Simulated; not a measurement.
Values are calculated unless marked as measured or tabulated.
Zn+, 29 electrons, occupied as [Ar] 3d9 4s1 5s1 (not the ground configuration).

Code: a radial shooting solver on a logarithmic mesh with Libxc functionals. Model: scalar-relativistic Kohn-Sham, PBEsol, spin-polarised, spherical densities, point nucleus; open shells are filled with parallel spins first.

Energy parts (hartree):
| part | energy |
|---|---|
| total | -1793.50521 |
| kinetic | 1821.95758 |
| electron-nucleus | -4300.43092 |
| Hartree | 754.33425 |
| exchange-correlation | -69.36612 |

Orbitals (lengths in bohr, moments of r in powers of bohr; r(max) is where P^2 peaks; r(90%) holds 90 % of the orbital's charge):
orbital,occ.,eigenvalue (hartree),<r>,r(max),<1/r>,r(90%)
1s up,1,-350.6134,0.05034,0.03293,30.21,0.0899
1s down,1,-350.6104,0.05034,0.03293,30.21,0.0899
2s up,1,-43.41753,0.2264,0.1894,6.580,0.350
2s down,1,-43.39142,0.2263,0.1894,6.582,0.350
2p up,3,-37.76047,0.1984,0.1522,6.458,0.324
2p down,3,-37.74023,0.1983,0.1521,6.460,0.324
3s up,1,-5.60771,0.6782,0.5873,2.099,1.02
3s down,1,-5.55973,0.6783,0.5876,2.097,1.02
3p up,3,-3.92339,0.7075,0.5907,1.949,1.09
3p down,3,-3.87508,0.7074,0.5910,1.948,1.09
3d up,5,-1.20692,0.8352,0.5583,1.586,1.43
3d down,4,-1.15418,0.8318,0.5591,1.589,1.42
4s up,1,-0.76021,2.141,1.836,0.6111,3.17
4s down,0,-0.69175,2.169,1.841,0.6039,3.24
4p up,0,-0.47245,2.650,2.180,0.4906,4.04
4p down,0,-0.41096,2.671,2.226,0.4824,4.03
4d up,0,-0.17990,4.904,4.387,0.2567,7.33
5s up,1,-0.23039,5.412,5.092,0.2367,7.64

The highest occupied level is 5s up at -6.269 eV. The configuration is held as typed, so some empty levels lie below it. Spin moment in Bohr magnetons: 3. Summed over all electrons, <r^2> = 50.93 bohr^2, which gives a Langevin (diamagnetic) susceptibility term of -40.3 x 10^-6 cm^3/mol. The density falls to 0.001 e/bohr^3 at r = 4.58 bohr.

Cost: the run behind this took 0.28 s (wall time) on one thread (processor not recorded).
